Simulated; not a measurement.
`O[Si]O[SiH3]` + `B[CH](C)[GeH3]` → `B[CH]([SiH3])[GeH3]` + `CO[Si]O`  (redistribution)

Computed with an electronic-structure code on PBE0-D4/def2-TZVP structures; ΔE is electronic, products minus reactants. CBS: MP2 limit from def2 TZ/QZ plus the TZ coupled-cluster correction, frozen cores. This one scheme is used for every species. For Ge outer-core shells are correlated without core-valence functions, which leaves a few kJ/mol of doubt a bond. Scalar relativity is left out up to krypton. One conformer a species, not always the lowest.

| species | CCSD(T)/def2-TZVPP energy (Eh) |
| --- | --- |
| `O[Si]O[SiH3]` | -730.88609 |
| `B[CH](C)[GeH3]` | -2181.84297 |
| `B[CH]([SiH3])[GeH3]` | -2432.86538 |
| `CO[Si]O` | -479.81393 |

Problem. Work out ΔE.

Solution. ΔE = (-2432.86538) + (-479.81393) − (-730.88609) − (-2181.84297) = 0.04975 Eh = +130.6 kJ/mol. CCSD(T)/CBS gives +132.2 kJ/mol.

Largest T1 diagnostic among the species: 0.014.

From PBE to PBE0 (25 % exact exchange), in def2-TZVPP and without D4, ΔE moves by +3.2 kJ/mol.

Wall-clock times of runs on species here: CCSD(T)/def2-TZVPP single point (4 runs), 3 s to 4.6 min each. They ran on 2 to 4 threads of AMD EPYC 7R13 or Arm Neoverse V1 (where recorded), plus one NVIDIA H100 GPU for one of the runs. Some shared hosts and GPUs; development build.
